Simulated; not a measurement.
Values are calculated unless marked as measured or tabulated.
All-electron atom: Sg in [Rn] 5f14 6d4 7s2. Level of theory: scalar-relativistic Kohn-Sham, Slater X-alpha with alpha = 0.738, spin-polarised, spherical densities, finite nucleus; open shells are filled with parallel spins first (spin-orbit coupling, left out, can overturn this in heavy ions); Fermi nuclear charge, rms radius 5.97 fm (estimated from 0.836 A^(1/3) + 0.57 fm) (a radial shooting solver on a logarithmic mesh with Libxc functionals).

Unscreened Slater integrals over Kohn-Sham orbitals (eV). They are taken over the spin-up orbitals.

integral,value
"F0(6d,6d)",10.818
"F2(6d,6d)",5.5517
"F4(6d,6d)",3.6320
"F0(6d,7s)",9.2686
"G2(6d,7s)",3.6557
"F0(6d,5f)",13.924
"F2(6d,5f)",3.7746
"F4(6d,5f)",1.8315
"G1(6d,5f)",1.5093
"G3(6d,5f)",1.2375
"G5(6d,5f)",0.96323
"F0(6d,6p)",13.037
"F2(6d,6p)",5.8984
"G1(6d,6p)",6.3116
"G3(6d,6p)",3.9290
"F0(7s,7s)",8.4239
"F0(7s,5f)",10.794
"G3(7s,5f)",0.46165
"F0(7s,6p)",10.344
"G1(7s,6p)",1.1269
"F0(5f,5f)",28.638
"F2(5f,5f)",14.389
"F4(5f,5f)",9.4941
"F6(5f,5f)",7.0139
"F0(5f,6p)",20.815
"F2(5f,6p)",8.5576
"G2(5f,6p)",4.7060
"G4(5f,6p)",3.6080
"F0(6p,6p)",17.842
"F2(6p,6p)",9.7469

Derived for the open shells (J is the average intra-shell exchange parameter used in DFT+U). 6d: Racah B = F2/49 - 5 F4/441 = 0.07212 eV, C = 35 F4/441 = 0.2883 eV, C/B = 4.00, F4/F2 = 0.654, J = (F2 + F4)/14 = 0.6560 eV.

Timing: the calculation behind this took 0.77 s of wall time on one thread (processor not recorded).
